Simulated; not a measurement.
## Worked example: the step energy

An elementary step of CH5AlO2, closed shell (CH₅AlO₂ ([CH3][Al]([OH])[OH]) → AlHO₂ ([O][Al][OH]) + CH₄; Al–C, O–H broken or loosened, C–H formed or tightened). “Start” and “end” are the PBE0-D4/def2-TZVP structures reached by relaxing down either side of its saddle point, with the molecules still in contact.

Basis: def2-TZVPP and def2-QZVPP; cores frozen in the correlated methods.

Energies in eV:

| quantity | end | start |
| --- | --- | --- |
| Hartree–Fock, triple zeta (X = 3) | -11769.97010 | -11772.98826 |
| Hartree–Fock, quadruple zeta (X = 4) | -11770.43106 | -11773.45143 |
| MP2 correlation, X = 3 | -20.85107 | -20.22470 |
| MP2 correlation, X = 4 | -22.41519 | -21.79294 |
| CCSD(T) correlation, X = 3 | -22.05029 | -21.53167 |

(1) Work out the step energy at the basis limit: extrapolate Hartree–Fock as E(X) = E∞ + A exp(−7.88 √X) and the MP2 correlation as E(X) = E∞ + B X^−2.97 (the exponents that Neese and Valeev fitted for def2-TZVPP and QZVPP), then add CCSD(T) − MP2 in triple zeta.

T1 diagnostic: at most 0.022.

## Answers

(1) Each step is linear, so take the differences first (end − start): Hartree–Fock 3.01816 (X = 3) and 3.02037 (X = 4); MP2 correlation -0.62637 and -0.62225; CCSD(T) correlation -0.51862.
Two points give E∞ = E(4) + w [E(4) − E(3)], with w = 1/(exp(7.88 (2 − √3)) − 1) = 0.1377 for Hartree–Fock and w = 1/((4/3)^2.97 − 1) = 0.7407 for the correlation.
Hartree–Fock: 3.02037 + 0.1377 × 0.00221 = 3.0207 eV.
MP2 correlation: -0.62225 + 0.7407 × 0.00412 = -0.6192 eV.
CCSD(T) − MP2: -0.51862 − (-0.62637) = 0.1078 eV.
Sum: 3.0207 + (-0.6192) + 0.1078 = 2.5093 eV, or 57.87 kcal/mol. Plain CCSD(T) in triple zeta gives 2.4995 eV, so the larger basis shifts the result by 0.0098 eV.

Labels in which every atom is bracketed show which atoms are joined, not bond orders.

For scale, one of the runs: CCSD(T)/def2-TZVPP, 205 basis functions, launched by `dft run in.yaml --threads 4 --pin off --events-out ev --progress --plain --max-ram 9574MiB`. The run took 42 s on 4 CPU threads of an Arm Neoverse V2 (shared host), with 2.7 GiB of host memory at its peak.
